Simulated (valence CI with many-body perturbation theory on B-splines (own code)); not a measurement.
# E1 transitions of Ra5+

Calculated by relativistic CI+MBPT: five valence electrons over a frozen Dirac-Fock core [Xe] 4f14 5d10, a basis of 11 s, 11 p, 10 d, 8 f, 5 g, 2 h functions for each j, with the one-electron correlation potential Σ1, the two-electron term Σ2, the three-electron term Σ3, Breit, model QED; selected CI, second order for the rest, scaled by the run's own slope (own B-spline code, finite nucleus).

With an open or low-lying f shell, different configurations can be misplaced against each other by up to about 5,000 cm⁻¹. No measured levels were compared; by estimate levels hold to about 250 cm⁻¹ or 0.2 % of their energy and the worst to 1 %, as in measured heavy ions of charge 2 to 7; those with d or f electrons hold less well. Among the levels kept, up to 2000 cm⁻¹ of a level comes from second order outside the variational space, and about a tenth of that is noise between levels of different J, which matters for small intervals. The list stops below the first excitations out of the core.

Lines 251 to 300 of 596 in falling wavelength, among levels below 44.402 eV, chosen from the strongest by gf and those to the six lowest levels. Wavelengths and rates use the calculated energies, so an error of 400 cm⁻¹ moves a line at 1000 Å by 0.4 % and its rate by three times that or more. Electric multipoles are in the length gauge, E1 and E2 with the static RPA response of the core. Weak lines are less certain than strong ones. Lines between different terms over intervals too small for the method are left out, as are lines whose strength nearly cancels. Where a level lies close to another of its J and parity, the split of strength between their lines is uncertain.

Levels are named by their leading jj configuration (3d3/2^4 stands for four electrons in 3d with j = 3/2), which in mixed levels can hold well under half, so a name can repeat and another be missing. Letters in brackets count levels of one name in rising energy.

| λ vac (Å) | Upper | Lower | A (s⁻¹) | S (a.u.) with core polarisation | S without |
| --- | --- | --- | --- | --- | --- |
| 1000 | (6s^2 6p1/2^2 7p3/2) J=3/2 | (6s^2 6p1/2^2 6d3/2) J=3/2 | 2.50e+08 | 4.94e-01 | 4.85e-01 |
| 998.6 | (6s^2 6p1/2 6p3/2 7p3/2) J=5/2 [b] | (6s^2 6p1/2 6p3/2 6d5/2) J=7/2 [a] | 4.91e+07 | 1.45e-01 | 1.48e-01 |
| 998.3 | (6s^2 6p1/2 6p3/2 7p3/2) J=1/2 [a] | (6s^2 6p1/2 6p3/2 6d3/2) J=1/2 [a] | 2.29e+08 | 2.25e-01 | 2.18e-01 |
| 990.1 | (6s^2 6p1/2^2 6f5/2) J=5/2 | (6s^2 6p1/2 6p3/2 6d5/2) J=5/2 [a] | 2.04e+08 | 5.87e-01 | 5.68e-01 |
| 988.4 | (6s^2 6p1/2 6p3/2 7p3/2) J=3/2 [a] | (6s^2 6p1/2 6p3/2 6d3/2) J=1/2 [a] | 1.30e+08 | 2.48e-01 | 2.50e-01 |
| 981.5 | (6s^2 6p1/2 6p3/2 7p3/2) J=3/2 [a] | (6s^2 6p1/2 6p3/2 6d3/2) J=3/2 [a] | 1.50e+08 | 2.79e-01 | 2.77e-01 |
| 978.7 | (6s^2 6p1/2 6p3/2 7p1/2) J=1/2 | (6s 6p1/2^2 6p3/2^2) J=3/2 | 3.34e+08 | 3.09e-01 | 3.07e-01 |
| 974.2 | (5f5/2 6s 6p1/2^2 6p3/2) J=7/2 [a] | (5f5/2 6s^2 6p1/2 6p3/2) J=5/2 [b] | 5.00e+07 | 1.82e-01 | 2.90e-01 |
| 971.7 | (6s 6p1/2^2 6p3/2 6d3/2) J=7/2 | (6s^2 6p1/2 6p3/2 6d3/2) J=5/2 [b] | 8.42e+07 | 3.05e-01 | 5.03e-01 |
| 966.5 | (6s^2 6p1/2^2 6f7/2) J=7/2 | (6s^2 6p1/2 6p3/2 6d5/2) J=7/2 [a] | 7.48e+07 | 2.67e-01 | 2.58e-01 |
| 964.3 | (6s^2 6p1/2 6p3/2 7p3/2) J=3/2 [b] | (6s^2 6p1/2 6p3/2 6d5/2) J=3/2 [a] | 4.09e+08 | 7.23e-01 | 7.10e-01 |
| 960.5 | (6s^2 6p1/2 6p3/2 6d5/2) J=5/2 [a] | (6s^2 6p3/2^3) J=3/2 | 2.15e+07 | 5.64e-02 | 1.02e-01 |
| 950.2 | (5f5/2 6s 6p1/2^2 6p3/2) J=3/2 [a] | (5f5/2 6s^2 6p1/2 6p3/2) J=5/2 [b] | 7.67e+07 | 1.30e-01 | 1.96e-01 |
| 948.1 | (6s^2 6p1/2^2 6f7/2) J=7/2 | (6s^2 6p1/2 6p3/2 6d3/2) J=7/2 | 4.37e+07 | 1.47e-01 | 1.48e-01 |
| 947.6 | (6s^2 6p1/2^2 6d3/2) J=3/2 | (6s^2 6p1/2 6p3/2^2) J=5/2 | 4.47e+06 | 7.51e-03 | 1.77e-02 |
| 940.0 | (6s 6p1/2 6p3/2^3) J=3/2 [b] | (5f5/2 6s^2 6p1/2^2) J=5/2 | 2.31e+06 | 3.79e-03 | 3.67e-03 |
| 938.1 | (6s^2 6p1/2 6p3/2 7p3/2) J=3/2 [b] | (6s^2 6p1/2 6p3/2 6d3/2) J=5/2 [a] | 1.15e+08 | 1.88e-01 | 1.83e-01 |
| 933.8 | (5f7/2 6s 6p1/2^2 6p3/2) J=11/2 | (5f7/2 6s^2 6p1/2 6p3/2) J=11/2 | 1.40e+08 | 6.76e-01 | 1.04e+00 |
| 932.8 | (6s^2 6p1/2 6p3/2 7p3/2) J=5/2 [b] | (6s^2 6p1/2 6p3/2 6d3/2) J=3/2 [a] | 1.01e+08 | 2.43e-01 | 2.47e-01 |
| 921.5 | (6s 6p1/2^2 6p3/2^2) J=5/2 | (6s^2 6p1/2 6p3/2^2) J=5/2 | 5.84e+07 | 1.35e-01 | 2.32e-01 |
| 920.4 | (5f5/2 6s 6p1/2^2 6p3/2) J=7/2 [a] | (5f7/2 6s^2 6p1/2 6p3/2) J=9/2 [b] | 4.88e+07 | 1.50e-01 | 2.16e-01 |
| 915.1 | (6s 6p1/2^2 6p3/2 6d5/2) J=3/2 | (6s^2 6p1/2 6p3/2 6d3/2) J=3/2 [b] | 9.33e+07 | 1.41e-01 | 1.99e-01 |
| 913.5 | (6s^2 6p1/2 6p3/2 7s) J=3/2 [b] | (5f5/2 6s^2 6p1/2^2) J=5/2 | 1.55e+07 | 2.33e-02 | 2.54e-02 |
| 899.8 | (5f7/2 6s 6p1/2^2 6p3/2) J=9/2 [a] | (5f7/2 6s^2 6p1/2 6p3/2) J=7/2 [a] | 9.48e+07 | 3.41e-01 | 5.54e-01 |
| 892.2 | (5f7/2 6s 6p1/2^2 6p3/2) J=9/2 [a] | (5f7/2 6s^2 6p1/2 6p3/2) J=9/2 [a] | 1.58e+08 | 5.55e-01 | 8.40e-01 |
| 890.8 | (6s^2 6p1/2 6p3/2 6d3/2) J=5/2 [b] | (6s^2 6p3/2^3) J=3/2 | 1.99e+07 | 4.17e-02 | 7.07e-02 |
| 888.8 | (6s 6p1/2^2 6p3/2 6d5/2) J=9/2 | (6s^2 6p1/2 6p3/2 6d5/2) J=9/2 | 1.27e+08 | 4.42e-01 | 7.12e-01 |
| 882.5 | (5f5/2 6s 6p1/2^2 6p3/2) J=3/2 [a] | (5f5/2 6s^2 6p1/2 6p3/2) J=3/2 [a] | 1.16e+08 | 1.57e-01 | 2.42e-01 |
| 881.8 | (5f7/2 6s 6p1/2^2 6p3/2) J=7/2 [a] | (5f7/2 6s^2 6p1/2 6p3/2) J=7/2 [b] | 9.67e+07 | 2.62e-01 | 4.04e-01 |
| 879.2 | (6s^2 6p1/2 6p3/2 7p1/2) J=3/2 [b] | (6s 6p1/2^2 6p3/2^2) J=3/2 | 2.53e+08 | 3.39e-01 | 3.35e-01 |
| 876.5 | (5f5/2 6s 6p1/2^2 6p3/2) J=1/2 | (5f5/2 6s^2 6p1/2 6p3/2) J=3/2 [a] | 2.02e+08 | 1.34e-01 | 2.01e-01 |
| 872.7 | (5f5/2 6s 6p1/2^2 6p3/2) J=9/2 | (5f5/2 6s^2 6p1/2 6p3/2) J=7/2 [b] | 1.59e+08 | 5.21e-01 | 8.39e-01 |
| 871.5 | (5f5/2 6s 6p1/2^2 6p3/2) J=7/2 [a] | (5f5/2 6s^2 6p1/2 6p3/2) J=5/2 [a] | 7.08e+07 | 1.85e-01 | 2.97e-01 |
| 871.0 | (6s^2 6p1/2 6p3/2 7p1/2) J=3/2 [b] | (6s 6p1/2^2 6p3/2^2) J=1/2 | 9.09e+07 | 1.19e-01 | 1.18e-01 |
| 869.8 | (6s 6p1/2^2 6p3/2 6d3/2) J=7/2 | (6s^2 6p1/2 6p3/2 6d3/2) J=7/2 | 9.15e+07 | 2.38e-01 | 4.01e-01 |
| 868.5 | (5f7/2 6s 6p1/2^2 6p3/2) J=11/2 | (5f7/2 6s^2 6p1/2 6p3/2) J=9/2 [a] | 6.66e+07 | 2.58e-01 | 4.50e-01 |
| 868.4 | (5f7/2 6s 6p1/2^2 6p3/2) J=3/2 | (5f7/2 6s^2 6p1/2 6p3/2) J=5/2 [b] | 2.24e+08 | 2.89e-01 | 4.39e-01 |
| 866.8 | (5f5/2 6s 6p1/2^2 6p3/2) J=9/2 | (5f7/2 6s^2 6p1/2 6p3/2) J=9/2 [c] | 1.30e+08 | 4.17e-01 | 6.73e-01 |
| 864.2 | (6s^2 6p1/2 6p3/2 6d3/2) J=1/2 [b] | (6s^2 6p3/2^3) J=3/2 | 2.62e+07 | 1.67e-02 | 2.94e-02 |
| 862.1 | (5f5/2 6s 6p1/2^2 6p3/2) J=5/2 [a] | (5f5/2 6s^2 6p1/2 6p3/2) J=5/2 [a] | 1.04e+08 | 1.97e-01 | 3.07e-01 |
| 861.2 | (5f5/2 6s 6p1/2^2 6p3/2) J=7/2 [a] | (5f5/2 6s^2 6p1/2 6p3/2) J=7/2 [a] | 1.63e+08 | 4.12e-01 | 6.32e-01 |
| 859.0 | (6s 6p1/2^2 6p3/2^2) J=5/2 | (6s^2 6p1/2 6p3/2^2) J=3/2 | 1.19e+08 | 2.23e-01 | 3.75e-01 |
| 856.7 | (6s^2 6p1/2 6p3/2 6d3/2) J=3/2 [b] | (6s^2 6p3/2^3) J=3/2 | 8.77e+06 | 1.09e-02 | 1.04e-02 |
| 852.3 | (5f5/2 6s 6p1/2^2 6p3/2) J=3/2 [a] | (5f5/2 6s^2 6p1/2 6p3/2) J=5/2 [a] | 9.19e+07 | 1.12e-01 | 1.64e-01 |
| 852.0 | (5f5/2 6s 6p1/2^2 6p3/2) J=5/2 [a] | (5f5/2 6s^2 6p1/2 6p3/2) J=7/2 [a] | 1.08e+08 | 1.97e-01 | 2.83e-01 |
| 846.4 | (5f5/2 6s 6p1/2^2 6p3/2) J=7/2 [b] | (5f5/2 6s^2 6p1/2 6p3/2) J=7/2 [b] | 1.85e+08 | 4.44e-01 | 6.38e-01 |
| 845.5 | (5f7/2 6s 6p1/2^2 6p3/2) J=7/2 [a] | (5f7/2 6s^2 6p1/2 6p3/2) J=5/2 [a] | 1.10e+08 | 2.62e-01 | 4.28e-01 |
| 844.0 | (6s^2 6p1/2 6p3/2 7p1/2) J=5/2 | (6s^2 6p1/2^2 6d5/2) J=5/2 | 7.09e+07 | 1.26e-01 | 1.27e-01 |
| 843.9 | (5f7/2 6s 6p1/2^2 6p3/2) J=5/2 [a] | (5f7/2 6s^2 6p1/2 6p3/2) J=5/2 [a] | 1.21e+08 | 2.16e-01 | 3.32e-01 |
| 843.5 | (6s 6p1/2^2 6p3/2 6d5/2) J=9/2 | (6s^2 6p1/2 6p3/2 6d5/2) J=7/2 [a] | 2.56e+08 | 7.59e-01 | 1.16e+00 |

Timing: the run behind this needed 15 min of wall time on one thread of Intel Xeon at 2.3 GHz. The host was shared, so the time is rough.
